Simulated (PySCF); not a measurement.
C3H5BO, SMILES OB1C=CC1. Heavy atoms are numbered as in [OH:1][B:2]1[CH:3]=[CH:4][CH2:5]1. Hydrogens are named by the atom that carries them.

Geometry: B3LYP-D3(BJ)/def2-SVP. This is a generated structure with no PubChem entry under its InChIKey; it may be hypothetical. One conformer was computed; it need not be the lowest.

Computed with r2SCAN/def2-TZVP in PySCF.

Atomic charges (e), one atom of each kind:

| atom | Löwdin | IAO | meta-Löwdin | Mulliken |
|---|---|---|---|---|
| O1 (OH) | (withheld) | -0.51 | -0.48 | -0.40 |
| B2 | -0.67 | 0.41 | 0.33 | 0.36 |
| C3 (CH) | -0.05 | -0.32 | -0.26 | -0.30 |
| C4 (CH) | -0.05 | -0.06 | -0.03 | -0.03 |
| C5 (CH2) | (withheld) | -0.46 | -0.37 | -0.35 |
| H on O1 | (withheld) | 0.38 | 0.36 | 0.33 |
| H on C3 | 0.13 | 0.15 | 0.12 | 0.10 |
| H on C4 | (withheld) | 0.14 | 0.11 | 0.10 |
| H on C5 | 0.14 | 0.14 | 0.11 | 0.10 |

Q: Some entries are withheld; supply them. (The exact figures need the calculation; the answer reports its results.)

A: 
- O1 (OH), Löwdin: 0.21
- C5 (CH2), Löwdin: -0.18
- H on O1, Löwdin: 0.21
- H on C4, Löwdin: 0.12

Q: Give the Mayer and Wiberg (Löwdin basis) orders of the bonds. (An estimate is asked for; the answer gives what the named calculation found.)

A: 
| bond | Mayer | Wiberg |
|---|---|---|
| O1–B2 | 1.37 | 2.05 |
| B2–C3 | 1.09 | 1.22 |
| C3–C4 | 1.79 | 1.87 |
| B2–C5 | 0.92 | 1.12 |
| C4–C5 | 0.95 | 1.16 |
